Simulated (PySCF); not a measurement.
**A ladder of Hamiltonians for Bh⁹³⁺ (bohrium, charge +93)**

Occupied: 1s1/2, 2s1/2, 2p1/2, 2p3/2, 3s1/2, 3p1/2. Hartree-Fock calculated with PySCF 2.14 in an even-tempered Gaussian basis (16 s from 20 bohr⁻², ratio 2.7; 14 p from 24 bohr⁻², ratio 2.7), Gaussian nucleus throughout. NR is non-relativistic, sf-X2C the spin-free one-electron X2C Hamiltonian, X2C adds the bare one-electron spin-orbit term, X2C-SNSO screens it by Boettger's factors, DC is four-component Dirac-Coulomb, and the Gaunt and Breit terms are added at first order (total energies over the DC spinors, levels after relaxing the spinors in that mean field). QED terms are absent. Levels marked empty are virtual spinors of this ion; the basis has s and p functions only, so 3d, which can lie below the n = 4 levels, is absent.

```tsv
Hamiltonian	E (hartree)	E − E(DC) (hartree)	CPU seconds
X2C	-28772.1209	16.9119	0.24
X2C-SNSO	-28759.0357	29.9971	0.24
DC	-28789.0328	0.0000	14
DC+Gaunt	-28732.2776	56.7552	29
DC+Breit	-28736.9658	52.0670	78
```

```json
{"level (eV)": "1s1/2", "X2C": "-179902.1", "X2C-SNSO": "-179913.1", "DC": "-180261.0", "DC+Gaunt": "-179376.2", "DC+Breit": "-179431.2"}
{"level (eV)": "2s1/2", "X2C": "-43555.9", "X2C-SNSO": "-43559.4", "DC": "-43626.2", "DC+Gaunt": "-43509.7", "DC+Breit": "-43520.7"}
{"level (eV)": "2p1/2", "X2C": "-42833.0", "X2C-SNSO": "-42643.0", "DC": "-42720.6", "DC+Gaunt": "-42528.8", "DC+Breit": "-42543.4"}
{"level (eV)": "2p3/2", "X2C": "-34044.3", "X2C-SNSO": "-34079.5", "DC": "-34114.7", "DC+Gaunt": "-34014.7", "DC+Breit": "-34029.4"}
{"level (eV)": "3s1/2", "X2C": "-17349.8", "X2C-SNSO": "-17351.0", "DC": "-17367.4", "DC+Gaunt": "-17337.2", "DC+Breit": "-17341.0"}
{"level (eV)": "3p1/2", "X2C": "-17089.9", "X2C-SNSO": "-17040.2", "DC": "-17061.4", "DC+Gaunt": "-17011.9", "DC+Breit": "-17017.0"}
{"level (eV)": "3p3/2 (empty)", "X2C": "-14492.4", "X2C-SNSO": "-14502.5", "DC": "-14510.7", "DC+Gaunt": "-14485.0", "DC+Breit": "-14490.2"}
{"level (eV)": "4s1/2 (empty)", "X2C": "-8970.6", "X2C-SNSO": "-8970.9", "DC": "-8976.8", "DC+Gaunt": "-8965.7", "DC+Breit": "-8967.4"}
```

```tsv
interval (eV)	X2C	X2C-SNSO	DC	DC+Gaunt	DC+Breit
2p3/2 − 2p1/2	8789	8564	8606	8514	8514
```

Weight of the small component: 1s1/2 0.183, 2s1/2 0.0454, 2p1/2 0.0457, 2p3/2 0.0360, 3s1/2 0.0177, 3p1/2 0.0176, 3p3/2 0.0149, 4s1/2 0.00863.

Koopmans' value for the highest occupied level at DC+Breit: 17017.0 eV, against an ionisation energy of 17000 ± 400 eV (theoretical estimate listed by NIST; NIST Atomic Spectra Database, ionization energies); the former lacks relaxation, correlation, QED and recoil.

The whole ladder took 120 s of wall time on 1 thread of Intel(R) Xeon(R) Platinum 8375C CPU @ 2.90GHz (shared host), launched as `OMP_NUM_THREADS=1 python relrun2.py TASK.json OUT` (a driver that calls PySCF for each Hamiltonian).

Dirac-Coulomb iterations, started from the X2C spinors:

```
with_ssss True, with_gaunt False, with_breit False
light speed = 137.03599967994
init E= -28357.6558962999
cycle= 1 E= -28789.0125841503  delta_E= -431  |g|= 12.7  |ddm|= 0.409
cycle= 2 E= -28789.0328293509  delta_E= -0.0202  |g|= 0.178  |ddm|= 0.0236
cycle= 3 E= -28789.0328436468  delta_E= -1.43e-05  |g|= 0.00381  |ddm|= 0.000943
cycle= 4 E= -28789.0328436547  delta_E= -7.92e-09  |g|= 3.11e-05  |ddm|= 1.81e-05
```
